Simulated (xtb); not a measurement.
C2H2N3, charge -1, singlet, at a GFN2-xTB geometry (a state made from the parent by changing its charge); GFN1-xTB with ALPB(acetone) (xtb).

xtb was given this input:
```
$ xtb mol.xyz --gfn 1 --chrg -1 --alpb acetone --json

# file mol.xyz
7

C      1.03122527     0.26943619    -0.15666116
N      0.07689921     1.17287628     0.12394473
C     -0.98983936     0.36178684     0.22336621
N     -0.72726811    -0.91718413     0.02493251
N      0.60301301    -0.97797007    -0.22520459
H      2.06709405     0.54175000    -0.31383194
H     -1.98391828     0.72685719     0.44789311
```

It wrote (shortened):

```
   ID    Z sym.   atoms
    1    6 C      1, 3
    2    7 N      2, 4, 5
    3    1 H      6, 7

           -------------------------------------------------
          |                Calculation Setup                |
           -------------------------------------------------

           -------------------------------------------------
          |                 G F N 1 - x T B                 |
           -------------------------------------------------

      * Solvation model:               ALPB
        Solvent                        acetone
        Parameter file                 internal GFN1-xTB/ALPB
        Dielectric constant                2.0700E+01
        Reference state                gsolv [1 M gas/solution]
        Free energy shift                  1.3295E-02 Eh       8.3427E+00 kcal/mol
        Temperature                        2.9815E+02 K
        Density                            7.9000E-01 kg/L
        Solvent mass                       5.8080E+01 g/mol
        Interaction kernel             P16
        Born radius scaling (c1)           2.0185E+00
        Born radii integrator          GBOBC
        Born offset                        0.0000E+00 a0       0.0000E+00 AA
        H-bond correction              true
        Ion screening                  false
        Surface tension                    1.0000E-05 Eh       1.5569E+01 dyn/cm
        Grid points                               230 per atom

          ...................................................
          :                      SETUP                      :
          :.................................................:
          :  # basis functions                  24          :
          :  # atomic orbitals                  24          :
          :  # shells                           14          :
          :  # electrons                        26          :
          :  # halogen bonds                     0          :
          :  max. iterations                   250          :
          :  Hamiltonian                  GFN1-xTB          :
          :  restarted?                      false          :
          :  GBSA solvation                   true          :
          :  PC potential                    false          :
          :  electronic temp.          300.0000000     K    :
          :  accuracy                    1.0000000          :
          :  -> integral cutoff          0.2500000E+02      :
          :  -> integral neglect         0.1000000E-07      :
          :  -> SCF convergence          0.1000000E-05 Eh   :
          :  -> wf. convergence          0.2000000E-04 e    :
          :  Broyden damping             0.4000000          :
          :  net charge                         -1          :
          :  unpaired electrons                  0          :
          ...................................................

 iter      E             dE          RMSdq      gap      omega  full diag
   1    -15.2756334 -0.152756E+02  0.886E+00    5.11       0.0  T
   2    -15.2909204 -0.152870E-01  0.540E+00    5.28       1.0  T
   3    -15.2893847  0.153574E-02  0.985E-01    5.15       1.0  T
   4    -15.2919413 -0.255663E-02  0.795E-02    5.22       1.0  T
   5    -15.2919597 -0.183900E-04  0.245E-02    5.22       1.5  T
   6    -15.2919611 -0.140813E-05  0.507E-04    5.22      74.5  T
   7    -15.2919611 -0.113162E-08  0.492E-05    5.22     767.7  T
   8    -15.2919611 -0.184919E-11  0.900E-06    5.22    4199.0  T

   *** convergence criteria satisfied after 8 iterations ***

         :::::::::::::::::::::::::::::::::::::::::::::::::::::
         ::                     SUMMARY                     ::
         :::::::::::::::::::::::::::::::::::::::::::::::::::::
         :: total energy             -15.146752006403 Eh    ::
         :: total w/o Gsasa/hb       -15.144378678420 Eh    ::
         :: gradient norm              0.023140236081 Eh/a0 ::
         :: HOMO-LUMO gap              5.221383371043 eV    ::
         ::.................................................::
         :: SCC energy               -15.291961104663 Eh    ::
         :: -> electrostatic           0.176527443470 Eh    ::
         :: -> Gsolv                  -0.085992142783 Eh    ::
         ::    -> Gelec               -0.083618814800 Eh    ::
         ::    -> Gsasa               -0.015656257544 Eh    ::
         ::    -> Ghb                 -0.000012021116 Eh    ::
         ::    -> Gshift               0.013294950677 Eh    ::
         :: repulsion energy           0.147144312312 Eh    ::
         :: dispersion energy         -0.001935214051 Eh    ::
         :: halogen bond corr.         0.000000000000 Eh    ::
         :: add. restraining           0.000000000000 Eh    ::
         :: total charge              -1.000000000000 e     ::
         :::::::::::::::::::::::::::::::::::::::::::::::::::::

           -------------------------------------------------
          |                Property Printout                |
           -------------------------------------------------

    * Orbital Energies and Occupations

         #    Occupation            Energy/Eh            Energy/eV
      -------------------------------------------------------------
         1        2.0000           -0.6916566             -18.8209
         2        2.0000           -0.6553985             -17.8343
         3        2.0000           -0.6014179             -16.3654
         4        2.0000           -0.5224522             -14.2166
         5        2.0000           -0.5191007             -14.1254
         6        2.0000           -0.4662335             -12.6869
         7        2.0000           -0.4366437             -11.8817
         8        2.0000           -0.4143268             -11.2744
         9        2.0000           -0.3810346             -10.3685
        10        2.0000           -0.3353940              -9.1265
        11        2.0000           -0.3301751              -8.9845
        12        2.0000           -0.3297023              -8.9717
        13        2.0000           -0.3249295              -8.8418 (HOMO)
        14                         -0.1330472              -3.6204 (LUMO)
        15                         -0.1217189              -3.3121
        16                         -0.0388088              -1.0560
        17                         -0.0279476              -0.7605
        18                          0.1859496               5.0599
        19                          0.3225979               8.7783
        20                          0.3270088               8.8984
        21                          0.4413374              12.0094
        22                          0.4492106              12.2236
        23                          0.6178837              16.8135
        24                          0.6436004              17.5133
      -------------------------------------------------------------
                  HL-Gap            0.1918823 Eh            5.2214 eV
             Fermi-level           -0.2289883 Eh           -6.2311 eV

  Mulliken/CM5 charges         n(s)   n(p)   n(d)
     1C     0.21041  0.32465   0.975  2.815  0.000
     2N    -0.53043 -0.70148   1.589  3.941  0.000
     3C     0.21040  0.32465   0.975  2.815  0.000
     4N    -0.38647 -0.48847   1.587  3.800  0.000
     5N    -0.38647 -0.48847   1.587  3.800  0.000
     6H    -0.05872  0.01456   1.059  0.000  0.000
     7H    -0.05871  0.01456   1.059  0.000  0.000

Wiberg/Mayer (AO) data.
largest (>0.10) Wiberg bond orders for each atom

 ---------------------------------------------------------------------------
     #   Z sym  total        # sym  WBO       # sym  WBO       # sym  WBO
 ---------------------------------------------------------------------------
     1   6 C    3.957 --     5 N    1.508     2 N    1.358     6 H    0.974
     2   7 N    2.940 --     3 C    1.358     1 C    1.358
     3   6 C    3.957 --     4 N    1.508     2 N    1.358     7 H    0.974
     4   7 N    2.940 --     3 C    1.508     5 N    1.235
     5   7 N    2.940 --     1 C    1.508     4 N    1.235
     6   1 H    1.024 --     1 C    0.974
     7   1 H    1.024 --     3 C    0.974
 ---------------------------------------------------------------------------

Topologies differ in total number of bonds
Writing topology from bond orders to xtbtopo.mol

 dipole moment from electron density (au)
     X       Y       Z
   0.0413   0.6298   0.0666  total (Debye):    1.613

           -------------------------------------------------
          | TOTAL ENERGY              -15.146752006403 Eh   |
          | GRADIENT NORM               0.023140236081 Eh/α |
          | HOMO-LUMO GAP               5.221383371043 eV   |
           -------------------------------------------------

normal termination of xtb
```
